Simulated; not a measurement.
`[CH3][AlH][S][GaH2]` + NH₃ → `[NH2][GaH2]` + `[CH3][AlH][SH]` at 600 K and 1 bar (ligand exchange at a Ga–S bond).

Calculated with an electronic-structure code (gas phase, PBE0-D4/def2-TZVP geometries, no zero-point term in ΔE). CCSD(T)/CBS adds triple-zeta CCSD(T) − MP2 to the extrapolated MP2 energy (def2 sets, frozen cores). This one scheme is used for every species. For Ga outer-core shells are correlated without core-valence functions, which leaves a few kJ/mol of doubt a bond. Scalar relativity is left out up to krypton. One conformer a species, not always the lowest.

```csv
species,CCSD(T)/CBS energy (Eh),H − E (kJ/mol),S (J/(mol·K))
`[CH3][AlH][S][GaH2]`,-2605.46238,221.0,491.8
NH₃,-56.50880,112.4,219.5
`[NH2][GaH2]`,-1981.05479,138.9,317.7
`[CH3][AlH][SH]`,-680.89694,186.2,392.5
```

H − E and S are ideal-gas, rigid-rotor, harmonic terms from PBE0-D4/def2-TZVP, for one conformer and one mirror image of each species. 1 Eh = 2625.50 kJ/mol, R = 8.31446 J/(mol·K).

By hand: ΔE, ΔH, ΔS and ΔG.

ΔE = (-1981.05479) + (-680.89694) − (-2605.46238) − (-56.50880) = 0.01945 Eh = 51.1 kJ/mol. Δ(H − E) = 138.9 + 186.2 − 221.0 − 112.4 = -8.3, so ΔH = 42.8 kJ/mol. ΔS = 317.7 + 392.5 − 491.8 − 219.5 = -1.1 J/(mol·K). ΔG = 42.8 − 600 × (-1.1)/1000 = 43.5 kJ/mol.

By hand: the equilibrium constant, and the temperature at which ΔG would vanish if ΔH and ΔS stayed fixed.

log₁₀ K = −ΔG/(RT ln 10) = -3.8. ΔH and −TΔS have one sign here, so there is no such temperature. One of them is within its doubt of zero, so this could turn.

The number of gas molecules stays the same, so ΔS is small and ΔH decides. A doubt of 5 kJ/mol in ΔE shifts log₁₀ K by 0.4 here. Other conformers and mirror images would add mixing entropy, several J/(mol·K) or more a flexible species. Modes under 60 cm⁻¹, often nearly free rotors, make the harmonic entropy too high. These are equilibria of isolated gas molecules and say nothing of rates. Largest T1 diagnostic: 0.014 (customary marks: 0.02 for closed shells, 0.045 for open ones).

Wall times of runs on species here (4 to 10 atoms): PBE0-D4/def2-TZVP relaxation (4 runs), 2.3 to 98 s each; PBE0-D4/def2-TZVP vibrational analysis (4 runs), 7.5 s to 2.4 min each. They ran on 2 to 4 threads of various AMD EPYC processors (where recorded). Some hosts were shared with other jobs. The program was a development build.
